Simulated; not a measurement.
I11+, configuration [Kr] 4d6.

All-electron calculation, Dirac Kohn-Sham, relativistic LDA (MacDonald-Vosko exchange, VWN5 correlation), spin-unpolarised, spherical densities, finite nucleus; open shells fill j = l - 1/2 first; Fermi nuclear charge, rms radius 4.75 fm. Program: a radial shooting solver on a logarithmic mesh with Libxc functionals.

Energy parts (Ry):
| part | energy |
|---|---|
| total | -14127.40187 |
| kinetic | 14935.04994 |
| electron-nucleus | -33683.59626 |
| Hartree | 4937.02237 |
| exchange-correlation | -315.87792 |

Orbitals (lengths in bohr, moments of r in powers of bohr; <r^-3> diverges for s and p1/2):
orbital	occ.	eigenvalue (Ry)	<r^-3>	<1/r>	<r^4>
1s1/2	2	-2423.790	-	56.61	2.680e-06
2s1/2	2	-388.1658	-	13.22	0.0004541
2p1/2	2	-365.6780	-	13.21	0.0002890
2p3/2	4	-343.9290	5197	12.19	0.0003464
3s1/2	2	-90.49524	-	4.724	0.01941
3p1/2	2	-81.12220	-	4.641	0.01840
3p3/2	4	-77.00659	1005	4.388	0.02115
3d3/2	4	-60.37952	161.6	4.249	0.01702
3d5/2	6	-59.50694	149.5	4.184	0.01778
4s1/2	2	-27.50411	-	1.968	0.4857
4p1/2	2	-24.11673	-	1.876	0.5680
4p3/2	4	-23.22334	219.5	1.798	0.6403
4d3/2	4	-17.60964	29.90	1.612	0.9204
4d5/2	2	-17.45030	27.57	1.594	0.9518

The highest occupied level is 4d5/2 at -237.42 eV. For comparison, the ionisation energy in NIST's Atomic Spectra Database is 247 eV (theoretical). In exact Kohn-Sham theory the highest level is minus the ionisation energy, but local and semilocal functionals leave it too shallow, through self-interaction and a potential that decays too fast; potentials with the right tail come closer.

Beside tabulated values, note that spin-unpolarised runs miss the spin-polarisation part of the exchange energy of open shells.

The calculation behind this took 0.11 s (wall time) on one thread (processor not recorded).
